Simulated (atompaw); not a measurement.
**Plane-wave convergence, PAW (atompaw) potential for gadolinium**

* Element: gadolinium (Gd)
* Generator: atompaw 4.2.0.5
* Type: PAW
* Functional: LDA (PW92)
* Relativity: scalar-relativistic
* Frozen core: [Xe]
* Valence charge: 10
* Reference configuration: 4f6 5d2 6s2 6p0
* Partial waves: 6s (bound): rc 3.00 bohr; 6s channel at 1.45 Ry: rc 3.00 bohr; 6p (bound, empty): rc 3.00 bohr; 6p channel at 1.5 Ry: rc 3.00 bohr; 5d (bound): rc 2.20 bohr; 5d channel at 2.25 Ry: rc 3.00 bohr; 4f (bound): rc 0.85 bohr; 4f channel at -0.35 Ry: rc 0.85 bohr
* Local potential: bessel scheme, radius 2.40 bohr
* Core correction: smooth core density matched at 2.80 bohr
* Augmentation charge: sinc compensation charge, radius 2.55 bohr; PAW radius 3.00 bohr; waves and projectors: custom polynom vanderbiltortho

The pseudo-atom Hamiltonian at the reference potential is diagonalised in spherical Bessel functions j_l(qr) that vanish at 20 bohr, with q² up to the cutoff. All-electron valence levels (Ry): 6s -0.3356, 6p -0.1070, 5d -0.2743, 4f -1.1390.

Problem. How do the lowest levels (Ry) of each channel move with the cutoff, and are there ghosts?

Solution.

| cutoff (Ry) | s #1 | s #2 | p #1 | p #2 | p #3 | d #1 | d #2 | f #1 | f #2 | Σ f·Δε (mRy) |
| --- | --- | --- | --- | --- | --- | --- | --- | --- | --- | --- |
| 8 | -3.1716 | -0.3354 | -1.6083 | -0.1068 | 0.0479 | -0.1291 | 0.0563 | 0.1018 | 0.2109 | 7733.5 |
| 25 | -3.2935 | -0.3356 | -1.8177 | -0.1069 | 0.0479 | -0.2740 | 0.0507 | 0.1018 | 0.2104 | 7443.1 |
| 50 | -3.2954 | -0.3356 | -1.8183 | -0.1069 | 0.0479 | -0.2743 | 0.0507 | 0.1018 | 0.2101 | 7442.4 |
| 100 | -3.2955 | -0.3356 | -1.8183 | -0.1069 | 0.0479 | -0.2743 | 0.0507 | -0.6483 | 0.1019 | 2941.6 |
| 180 | -3.2955 | -0.3356 | -1.8183 | -0.1069 | 0.0479 | -0.2743 | 0.0507 | -1.1269 | 0.1019 | 69.9 |
| 400 | -3.2955 | -0.3356 | -1.8183 | -0.1069 | 0.0479 | -0.2743 | 0.0507 | -1.1386 | 0.1019 | 0.0 |

Result: ghost states, extra bound levels that the all-electron valence spectrum of the same l lacks: s at -44.8 eV, p at -24.7 eV (a true bound ghost makes a file unfit for plane-wave use); 10 mRy is reached at 300 Ry and 1 mRy at over 300 Ry.

The atompaw run behind this took 9 s of wall time on one thread (processor not recorded).
